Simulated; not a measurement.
Reaction (formal exchange of groups at the Sn–O bond): `[OH][SnH2][O][SiH3]` + `OCF` → `[SiH3][O][SnH3]` + `OC(O)F`

Gas-phase electronic energies from the program, PBE0-D4/def2-TZVP geometries. CBS: MP2 limit from def2 TZ/QZ plus the TZ coupled-cluster correction, frozen cores. Functionals use def2-TZVPP. HSE06 is defined as in plane-wave codes. def2 core potentials past Kr. For Sn outer-core shells are correlated without core-valence functions, which leaves a few kJ/mol of doubt a bond. Each species was taken in one conformer, which may not be the lowest.

Task: Is it downhill or uphill in electronic energy at CCSD(T)/CBS, and by how much? (Estimate.)

Result: The calculation gave: Uphill: ΔE = +0.65 eV.

Task: What do these levels give: PBE-D4, revPBE-D4, r2SCANh-D4, HSE06-D4, r2SCAN, PBE0, CAM-B3LYP, CCSD/def2-SVP, HF/def2-TZVPP, CCSD/def2-TZVPP, MP2/def2-QZVPP, CCSD/CBS(def2)? (An estimate is asked.)

Result: the program gave: PBE-D4 0.52, revPBE-D4 0.54, r2SCANh-D4 0.49, HSE06-D4 0.47, r2SCAN 0.51, PBE0 0.46, CAM-B3LYP 0.51, CCSD/def2-SVP 0.27, HF/def2-TZVPP 0.46, CCSD/def2-TZVPP 0.52, MP2/def2-QZVPP 0.69, CCSD/CBS(def2) 0.63 eV.

Largest T1 diagnostic among the species: 0.014.

From r2SCAN to r2SCAN0 (25 % exact exchange), in def2-TZVPP and without D4, ΔE moves by −0.05 eV. Leaving LDA and LC-ωPBE aside and taking each functional with its dispersion term where it has one, the values, not all of them listed here, spread over 0.17 eV, from r2SCAN0-D4 to BLYP-D4. LDA lies −0.22 eV from PBE without D4.

Wall times of runs on species here (6 to 10 atoms): revPBE-D4/def2-TZVPP single point (4 runs), 0.7 to 2.1 s each; LC-wPBE/def2-TZVPP single point (2 runs), 1.8 to 2.3 s each; r2SCANh-D4/def2-TZVPP single point (4 runs), 1.5 to 4.3 s each; PBE0-D4/def2-TZVP vibrational analysis (4 runs), 24 s to 1.9 min each. They ran on 2 to 4 threads of Arm Neoverse V1 or Arm Neoverse V2 (where recorded). Some hosts were shared, and the program was a development build.
